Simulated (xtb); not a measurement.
xtb input:

```bash
xtb mol.xyz --gfn 2 --sp --chrg 1 --uhf 1
```
mol.xyz:
```
6

C     -1.20748795    -0.05475739    -0.02997572
Si     0.58530938     0.02654272     0.01453023
H     -1.82230395     0.83895675    -0.07707614
H     -1.74051796    -1.00052426    -0.01137043
H      1.36330731    -1.21371511     0.07790906
H      1.25011096     1.33222888    -0.01303131
```

### Question
Which total energy does the run end on?

### Answer
-5.37311 Eh (GFN2-xTB).
